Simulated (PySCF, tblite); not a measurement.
Isomers of C5H9OS (doublet state). Computed values, GFN2-xTB/tblite, gas phase, harmonic and unscaled. This tight-binding method is rough: wavenumbers can miss measured ones by several per cent, in bad cases by 10 to 20. Modes of hydrogen on sulfur can be 10 to 20 % off. One conformer each. Open shells enter through the occupations alone, without spin polarisation, and single modes of such species can be off by tens of per cent.

Electronic energies: B3LYP/pcH-1 single points on the GFN2-xTB geometries (PySCF, gas phase).

```json
{"SMILES": "[CH2][C@H](SC)C(C)=O", "electronic energy, lowest = 0 (kJ/mol)": "37.9"}
{"SMILES": "CC(=O)CC[CH]S", "electronic energy, lowest = 0 (kJ/mol)": "0.0"}
{"SMILES": "CCSCC[C]=O", "electronic energy, lowest = 0 (kJ/mol)": "13.3"}
{"SMILES": "[CH2]CSCCC=O", "electronic energy, lowest = 0 (kJ/mol)": "65.9"}
{"SMILES": "C[CH]COC(C)=S", "electronic energy, lowest = 0 (kJ/mol)": "36.8"}
```

How do GFN2-xTB zero-point energies change the relative energies?

```
              SMILES  ZPE (kJ/mol)  of it from modes above 1550 cm⁻¹  electronic (kJ/mol)  with ZPE, lowest = 0 (kJ/mol)  lowest mode (cm⁻¹)  rings
       CC(=O)CC[CH]S         325.8                             169.2                  0.0                            0.0                  30      0
          CCSCC[C]=O         333.7                             172.7                 13.3                           21.2                  7i      0
       C[CH]COC(C)=S         328.6                             160.8                 36.8                           39.6                 16i      0
[CH2][C@H](SC)C(C)=O         326.2                             174.8                 37.9                           38.3                  88      0
        [CH2]CSCCC=O         326.5                             171.7                 65.9                           66.6                  33      0
```

The zero-point energies span 7.9 kJ/mol, from `CC(=O)CC[CH]S` to `CCSCC[C]=O`. Slightly imaginary modes are left out of the zero-point energy: `CCSCC[C]=O` 6.7i cm⁻¹ and `C[CH]COC(C)=S` 16.2i cm⁻¹. The lowest isomer stays, but the order above it changes.

And how do the electronic energies of GFN2-xTB itself compare?

`CC(=O)CC[CH]S` 0.0; `CCSCC[C]=O` 45.1; `C[CH]COC(C)=S` 8.7; `[CH2][C@H](SC)C(C)=O` 34.5; `[CH2]CSCCC=O` 82.5 kJ/mol, lowest = 0. Against the energies above, taken from the same isomer `CC(=O)CC[CH]S`, the largest difference is 31.8 kJ/mol.

What do entropy and thermal enthalpy add at 298.15 K and 1 bar (rigid rotor, harmonic oscillator, one conformer each)?

```
              SMILES  point group  symmetry number  S (J/(mol K))  H − H(0) (kJ/mol)  ZPE + H − H(0) − TS (kJ/mol)
       CC(=O)CC[CH]S           C1                1          416.1              27.23                         229.0
[CH2][C@H](SC)C(C)=O           C1                1          405.4              28.38                         233.7
        [CH2]CSCCC=O           C1                1          410.8              27.33                         231.3
```

S holds R ln(2S + 1) for the spin.

Not tabulated: `CCSCC[C]=O` (lowest mode only 7i cm⁻¹); `C[CH]COC(C)=S` (lowest mode only 16i cm⁻¹).

Wall time of the runs with 16 atoms in the input: PySCF (5 runs), 65 to 97 s each. They ran on one thread of Arm Neoverse V1 or Arm Neoverse V2. The times give a sense of scale. The hosts were shared with other jobs, which can slow a run.
